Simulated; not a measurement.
The numbers below are computed, except where a source is named.
Pu22+, 72 electrons, occupied as [Xe] 4f14 5d4 (the NIST ground configuration). Code: a radial shooting solver on a logarithmic mesh with Libxc functionals. Model: Dirac Kohn-Sham, relativistic LDA (MacDonald-Vosko exchange, VWN5 correlation), spin-unpolarised, spherical densities, finite nucleus; open shells fill j = l - 1/2 first; Fermi nuclear charge, rms radius 5.8948 fm.

Spin-orbit splittings of the eigenvalues, e(l+1/2) - e(l-1/2), with zeta = 2 splitting/(2l+1) and mean radii in bohr:

shell  occ.  splitting (eV)  zeta (eV)  <r> j=l-1/2  <r> j=l+1/2
2p        6            4193       2795      0.04436      0.05480
3p        6           974.0      649.4       0.1341       0.1528
3d       10           196.8      78.73       0.1315       0.1370
4p        6           259.3      172.9       0.3069       0.3432
4d       10           47.99      19.20       0.3380       0.3486
4f       14           12.97      3.706       0.3332       0.3383
5p        6           71.96      47.97       0.6351       0.6970
5d        4           12.55      5.019       0.7383       0.7556

Time and hardware: the calculation behind this took 0.16 s (wall time) on one thread (processor not recorded).
